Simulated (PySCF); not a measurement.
[Ti(CH3)(Br)3], neutral singlet in the gas phase. 

Z-matrix (Å, degrees):
```
Ti
C 1 2.0325
H 2 1.1106 1 108.35
H 2 1.1106 3 110.57 1 118.60
H 2 1.1106 3 110.57 4 122.80
Br 1 2.3387 2 105.23 3 -59.87
Br 1 2.3387 2 105.23 3 -179.87
Br 1 2.3387 2 105.23 3 60.13
```
Charge 0, spin multiplicity 1.

All levels are single points at this geometry (PBE-D3(BJ)/def2-SVP); Pople sets use spherical d functions. Orbital energies aren't observables, and empty levels follow the basis.

SVWN5/6-31G* (LANL2DZ on Ti) in PySCF gives gap (eV) = 3.05.

Task: Estimate the gap (eV) from each of these levels: TPSSh-D3(BJ)/def2-TZVP in PySCF; B3LYP/6-31G* (LANL2DZ on Ti) in PySCF; M06-2X/6-31G* (LANL2DZ on Ti) in PySCF; PBE/6-31G* (LANL2DZ on Ti) in PySCF; HF/6-31G* (LANL2DZ on Ti) in PySCF.

Result: 
```csv
level,gap (eV)
TPSSh-D3(BJ)/def2-TZVP in PySCF,4.21
B3LYP/6-31G* (LANL2DZ on Ti) in PySCF,4.66
M06-2X/6-31G* (LANL2DZ on Ti) in PySCF,7.00
PBE/6-31G* (LANL2DZ on Ti) in PySCF,3.11
HF/6-31G* (LANL2DZ on Ti) in PySCF,11.45
```
